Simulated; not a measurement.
Species: sum formula H4OF, charge 1, multiplicity 1. It need not be the lowest isomer of its formula. 
Geometry from a B3LYP-D3(BJ)/def2-TZVP optimisation:
```
O
H 1 0.9764
H 1 0.9764 2 111.92
H 1 1.0243 2 113.75 3 -130.65
F 4 1.4673 2 145.64 1 -172.76
H 5 0.9371 4 131.27 2 -121.19
```
Charge +1, spin multiplicity 1.

Total electronic energies in hartree. Cores are frozen in the correlated levels unless marked. Spin-orbit coupling is left out. No relativistic terms. CBS(X,Y): correlation extrapolated as X^-3; Hartree-Fock from the larger set. [CCSD(T)-MP2]/basis is that difference in the basis named.

| level | program | energy (Eh) |
|---|---|---|
| RI-HF/cc-pVTZ | unnamed code | -176.42306 |
| B3LYP/def2-TZVPD | unnamed code | ? |
| PBE0/6-31G* | unnamed code | ? |
| BHLYP-D4/def2-TZVPD | unnamed code + dftd4 | -177.17923 |
| RPA@PBE/cc-pVTZ | unnamed code | ? |
| MP2/cc-pVTZ | unnamed code | -176.95790 |
| CCSD(T)/def2-TZVPP | unnamed code | -176.98839 |
| RI-MP2/CBS(cc-pVTZ,cc-pVQZ)+[CCSD(T)-MP2]/cc-pVTZ | unnamed code | -177.0727 |
| CCSD(T)/CBS(cc-pVTZ,cc-pVQZ) | unnamed code | -177.0699 |

Question: Complete the blanks.

Answer: 
- B3LYP/def2-TZVPD, energy (Eh): -177.26203
- PBE0/6-31G*, energy (Eh): -176.97116
- RPA@PBE/cc-pVTZ, energy (Eh): -177.22035
